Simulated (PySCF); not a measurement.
An unknown is described by computed data only.

Formula: C5H7PSe.

- 1H NMR: chemical shifts (computed TMS as zero) by class: 8.18 (1 H), 6.38 (2 H), 5.98 (2 H), 2.93 (1 H), 2.87 (1 H) ppm [GIAO B97-2/pcSseg-1]
- NMR, other nuclei: isotropic shieldings of nuclei other than C and H, by class: 354 (1 P), 2066 (1 Se) ppm [GIAO B97-2/pcSseg-1]
- Dipole: 5.80 D [B3LYP/def2-SVPD]
- UV, first state: lowest singlet excitation: 3.73 eV (332 nm, f = 0.002) [TDDFT B3LYP/def2-SVPD]
- Rotational structure: rotational constants A, B, C: 3.565, 0.818, 0.731 GHz [PBE0-D3(BJ)/def2-SVP]
- UV, strongest line: among the 10 lowest singlet transitions: S3 at 3.86 eV (321 nm, f = 0.031) [TDDFT B3LYP/def2-SVPD]
- 13C NMR: chemical shifts (computed TMS as zero) by class: 142.0 (2 C), 125.5 (2 C), 32.2 (1 C) ppm [GIAO B97-2/pcSseg-1]
- Valence photoelectron: vertical ionisation energy: 7.95 eV [ΔSCF B3LYP/def2-SVPD]
- Triplet: lowest triplet excitation (Tamm–Dancoff): 3.50 eV [TDA B3LYP/def2-SVPD]

The electronic properties come from PySCF, for the isolated species, density fitting. Levels stand in brackets. Isolated species at its PBE0-D3(BJ)/def2-SVP geometry, gas phase. The calculation is non-relativistic and has no spin–orbit coupling, an omission that weighs most on selenium. Each NMR value is the plain mean over a class of atoms that symmetry, rotation or inversion makes alike.

Problem. What is the compound? Reason from the data.

Solution. Numbering: `[Se:1]=[PH:2]1[CH:3]=[CH:4][CH2:5][CH:6]=[CH:7]1`. 5 carbons fall into 3 classes; from least to most shielded: alkene CH carbon [C4/C6] (142.0 ppm, 2 C), alkene CH carbon [C3/C7] (125.5 ppm, 2 C), allylic carbon [C5] (32.2 ppm). Hydrogen classes from least to most shielded: 1 H on a phosphorus bonded to 2 C, Se and H, P2 (8.18 ppm), 2 H on 2 alkene CH carbons, C4/C6 (6.38 ppm), 2 H on 2 alkene CH carbons, C3/C7 (5.98 ppm), 1 H on an allylic carbon, C5 (2.93 ppm), 1 H on an allylic carbon, C5 (2.87 ppm). The other shieldings belong to: 354 ppm, phosphorus bonded to 2 C, Se and H [P2]; 2066 ppm, selenium bonded to P [Se1]. S1 is mainly HOMO→LUMO (weight 0.98); the largest Löwdin shares of the orbital it empties are 0.77 on the selenium bonded to P and 0.16 on the phosphorus bonded to 2 C, Se and H, of the orbital it fills 0.18 on each of 3 atoms of one kind (alkene CH carbon) and 0.17 on an alkene CH carbon. The optimised geometry has point group Cs and is an asymmetric top. Structure: `[Se]=[PH]1C=CCC=C1`. The assignments are read from this structure; whether some other isomer fits the data as well wasn't checked.

Wall time of the runs with 14 atoms in the input: B97-2/pcSseg-1 NMR shielding, 29 s; PBE0-D3(BJ)/def2-SVP geometry optimisation, 2.3 min; TDDFT B3LYP/def2-SVPD, 3 min. They ran on one thread of Arm Neoverse V1. Each time covers all that its run computed. The hosts were shared with other jobs, which can slow a run.
